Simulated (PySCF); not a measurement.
Excitation energy of Ac²⁺ by level of theory

Ac²⁺ [Rn] 7s1 (2S) → Ac²⁺ [Rn] 5f1 (2F), as a difference of total energies. Calculation: PySCF 2.14, in cc-pVDZ-X2C (9s8p6d4f1g, 100 functions); the spin-free X2C one-electron Hamiltonian (Gaussian nucleus). Correlated levels: valence: [Xe] 4f14 5d10 frozen; valence and next inner shell: [Kr] 4d10 4f14 frozen. The calculations carry no spin-orbit coupling.

```tsv
method	excitation energy (eV)
UHF	4.110
LDA	2.494
PBE	2.346
PBE0	2.604
r2SCAN	2.183
MP2 (valence)	3.818
SCS-MP2 (valence)	3.783
MP2 (valence and next inner shell)	3.860
SCS-MP2 (valence and next inner shell)	3.826
```

Q: How much does correlation contribute at MP2 (valence and next inner shell)?

A: 3.860 − (4.110) = -0.250 eV, measured against UHF.

A first-order spin-orbit estimate (lowest level to lowest level, LS coupling) adds -0.237 eV.

The basis was made for the ground configuration and has no added diffuse functions, so the excitation energy can come out too high.
